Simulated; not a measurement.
Isolated molecules relaxed with PBE0-D4/def2-TZVP; ΔE leaves out vibrations. CCSD(T)/CBS is the MP2 limit (def2-TZVPP, def2-QZVPP) plus CCSD(T) − MP2 in def2-TZVPP, frozen cores. This one scheme is used for every species. Functionals use def2-TZVPP. Elements past krypton have def2 core potentials. For Sn outer-core shells are correlated without core-valence functions, which leaves a few kJ/mol of doubt a bond. One conformer a species, not always the lowest.

`C[O][Sn]([F])([F])[F]` + `N=C=O` → `O=C=[N][Sn]([F])([F])[F]` + CH₃OH  (ligand exchange at the Sn–O bond)

`C[O][Sn]([F])([F])[F]`:

Z-matrix (Å, degrees):
```
C
O 1 1.423
H 1 1.094 2 111.9
H 1 1.094 2 112.0 3 -123.1
H 1 1.091 2 106.5 3 118.5
Sn 2 1.916 1 120.8 3 62.5
F 6 1.881 2 109.6 1 178.4
F 6 1.890 2 112.5 1 -61.4
F 6 1.890 2 112.3 1 58.2
```

`N=C=O`:

```xyz
4

N     0.175   -0.696    0.267
C    -0.034    0.481    0.094
O    -0.195    1.630    0.061
H     0.053   -1.416   -0.422
```

`O=C=[N][Sn]([F])([F])[F]`:

```xyz
7

O    -2.270    0.132   -2.024
C    -1.225    0.096   -1.527
N    -0.094    0.063   -1.096
Sn    0.682   -0.045    0.703
F     0.240   -1.657    1.568
F     0.114    1.370    1.807
F     2.553    0.041    0.570
```

CH₃OH:

Cartesian coordinates in Å:
```
C -0.355 0.010 -0.032
O 0.968 0.489 -0.106
H -1.005 0.814 -0.378
H -0.649 -0.248 0.993
H -0.520 -0.863 -0.675
H 1.560 -0.202 0.197
```

CCSD(T)/CBS gives -3.7 kcal/mol.

Task: Another level gave -5.0 kcal/mol. Which?
A. revPBE-D4/def2-TZVPP
B. B2PLYP/def2-TZVPP
C. HF/def2-TZVPP
D. CCSD/def2-TZVPP

Result: D. CCSD/def2-TZVPP -5.0, B2PLYP -3.2, HF/def2-TZVPP -7.5, revPBE-D4 -2.0 kcal/mol.

Largest T1 diagnostic among the species: 0.018.

Leaving LDA and LC-ωPBE aside and taking each functional with its dispersion term where it has one, the values, not all of them listed here, spread over 4.3 kcal/mol, from PBE-QIDH to BLYP-D4. From r2SCAN to r2SCAN0 (25 % exact exchange), in def2-TZVPP and without D4, ΔE moves by −1.9 kcal/mol. In def2-TZVPP, CCSD(T) changes the Hartree–Fock value by +3.1 kcal/mol (the triples alone add +0.6 kcal/mol) and MP2 changes it by +2.9 kcal/mol.

CCSD(T)/CBS has its own doubt, a few kJ/mol and more with outer-core shells, so smaller differences from it don't rank the levels.

Wall-clock times of runs on species here (4 to 9 atoms): revPBE-D4/def2-TZVPP single point (4 runs), 1 to 1.9 s each on 2 to 4 threads; PBE-D4/def2-TZVPP single point (4 runs), 1.2 to 2.2 s each on 2 to 4 threads; LC-wPBE/def2-TZVPP single point, 2.5 s on 4 threads; PBE0-D4/def2-TZVP relaxation (4 runs), 6 to 32 s each on 2 to 4 threads; CCSD(T)/def2-QZVPP single point (2 runs), 28 to 87 s each on 2 threads; CCSD(T)/def2-TZVPP single point (4 runs), 3.2 s to 5.9 min each on 2 to 4 threads. The processor was Arm Neoverse V2 (where recorded). Some hosts were shared, and the program was a development build.
